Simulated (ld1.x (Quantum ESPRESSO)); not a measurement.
**Before and after: TM potential for Cm (Z = 96)**

curium, norm-conserving Troullier–Martins (Kleinman–Bylander form), made with ld1.x (Quantum ESPRESSO) 7.5 (PBE, fully relativistic). Core [Rn], reference 5f7 6d1 7s0 7p0 (charge +2). Waves: 7s (bound, empty): rc 2.90 bohr; 7p (bound, empty): rc 4.20 bohr; 6d (bound): rc 3.80 bohr; 5f (bound): rc 1.25 bohr. Local part: all-electron potential smoothed inside 2.00 bohr (lloc = -1). Core correction: none.

Open shells are filled in proportion to 2j + 1 (rel_dist='average').

All-electron outer shells of the reference configuration (PBE, scalar-relativistic, ld1.x):

```json
{"shell": "6s", "level (eV)": "-69.97", "outermost node (bohr)": "0.72", "outermost maximum (bohr)": "1.23"}
{"shell": "6p", "level (eV)": "-39.80", "outermost node (bohr)": "0.82", "outermost maximum (bohr)": "1.49"}
{"shell": "5f", "level (eV)": "-20.66", "outermost node (bohr)": "0.40", "outermost maximum (bohr)": "0.91"}
{"shell": "7s", "level (eV)": "-15.89", "outermost node (bohr)": "1.59", "outermost maximum (bohr)": "3.00"}
{"shell": "6d", "level (eV)": "-14.52", "outermost node (bohr)": "0.98", "outermost maximum (bohr)": "2.11"}
{"shell": "7p", "level (eV)": "-10.52", "outermost node (bohr)": "2.00", "outermost maximum (bohr)": "3.90"}
```

Change: functional BP86.

Cutoffs: the cutoffs (Ry, on a coarse ladder) from which the occupation-weighted sum of valence levels, in a spherical-Bessel basis at the reference potential, stays within 10 and 1 mRy of its value at 400 Ry; they do not see the model core or the augmentation charge, which bear on the density cutoff. Errors are all-electron minus pseudo energies relative to the spin-unpolarised reference configuration.

Question: Predict the effect on cutoff, ghosts and configuration errors.

Answer: The potential gets neither clearly harder nor softer (160 Ry and 180 Ry → 160 Ry and 180 Ry); both files keep a bound ghost (p, s); the number of tests that count goes from 7 to 5; of the 5 tests that both files solve, the error grows in 1 and shrinks in 3 by more than 15 % and 0.3 meV (median size 356.6 → 138.8 meV).

```tsv
quantity	base	changed
cutoff, loose	160 Ry	160 Ry
cutoff, tight	180 Ry	180 Ry
bound ghosts	s, p3/2, p1/2	s, p3/2, p1/2
tests counted (converged, no solver errors)	7 of 7	5 of 7
error for 5f7 6d1 7s2 7p0, meV [ΔE -19.99 → -20.32 eV]	+403	+139
error for 5f7 6d1 7s1 7p0, meV [ΔE -12.84 → -12.99 eV]	+149	+58
error for 5f7 6d0 7s0 7p0, meV [ΔE 18.72 → 18.76 eV]	+141	+164
error for 5f8 6d1 7s0 7p0, meV [ΔE -14.17 → -14.27 eV]	-402	-416
error for 5f7 6d1.5 7s1.5 7p0, meV [ΔE -18.72 → -19.05 eV]	+357	+128
s: phases at 4.56 bohr within 0.05 rad from the reference energy up to (Ry; the scan ends near 5)	-0.3	-0.2
p1/2: phases at 4.56 bohr within 0.05 rad from the reference energy up to (Ry; the scan ends near 5)	0.3	0.3
p3/2: phases at 4.56 bohr within 0.05 rad from the reference energy up to (Ry; the scan ends near 5)	n/a	0.2
d3/2: phases at 4.56 bohr within 0.05 rad from the reference energy up to (Ry; the scan ends near 5)	2.3	2.3
d5/2: phases at 4.56 bohr within 0.05 rad from the reference energy up to (Ry; the scan ends near 5)	2.2	2.2
f5/2: phases at 4.56 bohr within 0.05 rad from the reference energy up to (Ry; the scan ends near 5)	1.4	n/a
f7/2: phases at 4.56 bohr within 0.05 rad from the reference energy up to (Ry; the scan ends near 5)	1.4	1.4
```

Changed file: Tests not counted: 5f8 6d0 7s1 7p0 (pseudo-atom not self-consistent, printed error -273 meV); 5f6 6d1 7s2 7p0 (pseudo-atom not self-consistent, printed error -478 meV). ld1.x printed “convergence not achieved” for 3 of the counted tests; their residual had stalled under 1e-8, short of the target of 1e-14. A true bound ghost makes a file unfit for plane-wave use even where its test errors are small: the radial tests pick states by their node count and pass the ghost by.

Run times: of two timed runs behind this, the shorter needed 5.1 s of wall time and the longer 5.2 s, on one thread (processor not recorded).
